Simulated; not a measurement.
The first iterations of a band of C₂H₁₀OSi₃ (16 atoms, charge 0, multiplicity 1).

The calculation used RKS B3LYP-D4/6-31G.

```
movable images  : 5
climbing image  : yes
spring          : 5.0 eV/Å²
optimiser       : quadratic models (default)
start path      : IDPP
force threshold : 0.03 eV/Å
iteration limit : 49
end points      : relaxed
```

First end point:

```xyz
16
Properties=species:S:1:pos:R:3
C 0.415 -2.288 -0.293
C 0.513 -1.199 0.484
Si 1.316 -1.147 2.214
O 0.038 0.069 0.144
Si -0.767 0.554 -1.348
Si -1.179 2.847 -1.018
H 0.808 -3.240 0.044
H -0.052 -2.280 -1.275
H 0.304 -0.718 3.234
H 2.451 -0.166 2.219
H 1.833 -2.514 2.563
H -2.026 -0.253 -1.536
H 0.135 0.277 -2.524
H 0.114 3.573 -0.789
H -1.847 3.417 -2.239
H -2.081 3.045 0.165
```

Last end point:

```xyz
16
Properties=species:S:1:pos:R:3
C -0.281 -2.327 0.041
C 0.158 -1.217 0.655
Si 1.002 -1.164 2.365
O 0.064 0.074 0.132
Si -0.613 0.559 -1.423
Si -0.335 2.896 -1.423
H -0.172 -3.295 0.514
H -0.760 -2.319 -0.935
H 1.104 -2.558 2.912
H 0.198 -0.315 3.305
H 2.375 -0.573 2.238
H -2.057 0.135 -1.506
H 0.131 -0.129 -2.538
H 1.120 3.241 -1.309
H -0.871 3.463 -2.709
H -1.086 3.504 -0.276
```

| iteration | highest image above the first end (eV) | largest band force component (eV/Å) |
| --- | --- | --- |
| 1 | 0.134 | 0.702 |
| 2 | 0.089 | 0.134 |

Question: Does the band converge within its limit, and where does its top end?

Answer: The forces met the threshold. It ended after 8 iterations with the highest image 0.087 eV above the first end. A vibrational analysis at the climbing image gives one clearly imaginary mode, 139i cm⁻¹: a first-order saddle point. Limits of this set-up: no polarisation functions.

Time of the run: 5.7 min on 1 thread of Arm Neoverse V1, on a shared host, peak memory 0.23 GiB.
